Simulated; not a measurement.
**What each rung costs, and what it gives**

Saddle point of C$_{6}$H$_{15}$BO, closed shell (C₃H₉B ([CH3][B]([CH3])[CH3]) + C₃H₆O (CC(C)=O) → C₆H₁₅BO ([CH3][B]([CH3])[O][C]([CH3])([CH3])[CH3]); bonds formed: B1–O5, C2–C6; bonds broken: B1–C2), PBE0-D4/def2-TZVP structure:

```
23
angstrom
B -0.9386 0.0186 0.2190
C 0.1632 -1.3330 -0.1728
C -2.0574 -0.0463 -0.9198
C -1.3869 -0.1721 1.7409
O -0.1862 1.3818 0.0831
C 0.8807 0.6913 -0.1705
C 1.3879 0.7013 -1.5796
C 1.9109 0.6083 0.9152
H -0.6119 -2.0243 0.1705
H 1.0562 -1.6039 0.3890
H 0.3170 -1.5265 -1.2324
H -1.6611 0.0599 -1.9349
H -2.6133 -0.9891 -0.8852
H -2.7752 0.7673 -0.7715
H -1.9958 -1.0749 1.8618
H -0.5584 -0.2508 2.4525
H -1.9966 0.6808 2.0557
H 1.8669 1.6773 -1.7213
H 0.5648 0.6261 -2.2878
H 2.1292 -0.0756 -1.7648
H 2.3530 1.6086 0.9877
H 1.4479 0.3807 1.8732
H 2.7036 -0.1056 0.6915
```

Barriers are electronic and count from the start structure reached by relaxing down the imaginary mode.

Computed with an electronic-structure code (basis: as named in each row); correlated methods freeze the cores. B3LYP uses VWN-RPA correlation. Extrapolation: Hartree–Fock as exp(−7.88 √X), correlation as X^−2.97.

Times are rough, for one single point on 4 threads of a shared host (AMD EPYC 7R13), with one NVIDIA H100 (or a share of it) where marked.

The estimate by CCSD(T) at an estimated basis limit (MP2 extrapolated from triple and quadruple zeta, plus CCSD(T) − MP2 in triple zeta) is 0.942 eV.

| method | basis | time (s) | barrier (eV) | method less estimate |
| --- | --- | --- | --- | --- |
| HF | STO-3G | under 1 | 1.381 | 0.439 |
| PBE-D4 | STO-3G | under 1 | 0.243 | -0.699 |
| SPW92 | def2-SVP | 1 | 0.185 | -0.757 |
| B3LYP-D4 | 6-31G | 2 | 1.323 | 0.381 |
| PBE-D4 | def2-SVP | 2 | 0.733 | -0.210 |
| PBE0-D4 | def2-SVP | 3 | 0.805 | -0.137 |
| BLYP-D4 | def2-TZVPP | 6 (H100) | 1.087 | 0.145 |
| r2SCAN-D4 | def2-TZVPP | 6 (H100) | 0.832 | -0.110 |
| PBE0-D4 | def2-TZVPP | 6 (H100) | 0.850 | -0.093 |
| B3LYP-D4 | def2-TZVPP | 6 (H100) | 1.125 | 0.183 |
| BHLYP-D4 | def2-TZVPP | 7 (H100) | 1.215 | 0.273 |
| PBE-QIDH | def2-TZVPP | 8 (H100) | 0.832 | -0.110 |
| wB97M-V | def2-SVP | 8 | 0.880 | -0.063 |
| r2SCAN0-D4 | def2-TZVPP | 8 (H100) | 0.863 | -0.079 |
| PBE-D4 | def2-TZVPP | 8 (H100) | 0.803 | -0.139 |
| CAM-B3LYP-D4 | def2-TZVPP | 8 (H100) | 1.132 | 0.190 |
| B2PLYP | def2-TZVPP | 9 (H100) | 1.133 | 0.191 |
| RPA on PBE | def2-TZVPP | 10 (H100) | 0.917 | -0.025 |
| CCSD(T) | def2-SVP | 10 (H100) | 1.031 | 0.089 |
| B97M-V | def2-TZVPP | 10 (H100) | 0.998 | 0.055 |
| wB97M-V | def2-TZVPP | 11 (H100) | 0.940 | -0.002 |
| MP2 | def2-QZVPP | 12 (H100) | 0.814 | -0.128 |
| wB97X-V | def2-TZVPP | 12 (H100) | 1.012 | 0.070 |
| SPW92 | def2-TZVPP | 16 (H100) | 0.284 | -0.658 |
| CCSD(T) | def2-TZVPP | 56 (H100) | 0.923 | -0.020 |

All methods are single points on the PBE0-D4 structures.

The T1 diagnostic stays at or below 0.013.

Labels in which every atom is bracketed show which atoms are joined, not bond orders.
